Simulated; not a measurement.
Species: Fm55+. Configuration: [Kr] 4d9 (the NIST ground configuration). Calculated with a radial shooting solver on a logarithmic mesh with Libxc functionals: scalar-relativistic Kohn-Sham, PBE, spin-unpolarised, spherical densities, point nucleus.

Normalised radial functions P(r) = r R(r), r in bohr:

r               3p       4p
0.0005009   0.0100   0.0058
0.000647    0.0149   0.0087
0.0008358   0.0223   0.0130
0.001071    0.0329   0.0192
0.001384    0.0490   0.0286
0.001787    0.0729   0.0426
0.002309    0.1081   0.0632
0.002958    0.1578   0.0921
0.003821    0.2315   0.1351
0.004936    0.3365   0.1962
0.006377    0.4824   0.2809
0.008237    0.6781   0.3940
0.01056     0.9191   0.5324
0.01363     1.2120   0.6983
0.01761     1.5156   0.8654
0.02275     1.7549   0.9859
0.02916     1.8089   0.9853
0.03766     1.5284   0.7711
0.04865     0.7809   0.2747
0.06284    -0.4142  -0.4540
0.08118    -1.7753  -1.1573
0.104      -2.7612  -1.3913
0.1344     -2.9625  -0.7934
0.1736     -2.2911   0.5505
0.2242     -1.2524   1.8587
0.2873     -0.4738   2.2336
0.3712     -0.1065   1.5938
0.4794     -0.0128   0.6816
0.6193     -0.0007   0.1622
0.8        0.0000   0.0187
1.025      0.0000   0.0010
1.324      0.0000   0.0000

3p: eigenvalue -8481.5 eV, 1 radial node at r = 0.0580 bohr, <r> = 0.135 bohr, 90 % of the charge inside 0.202 bohr. 4p: eigenvalue -3921.0 eV, 2 radial nodes at r = 0.0539, 0.158 bohr, <r> = 0.281 bohr, 90 % of the charge inside 0.401 bohr.

Time and hardware: the calculation behind this took 0.12 s (wall time) on one thread (processor not recorded).
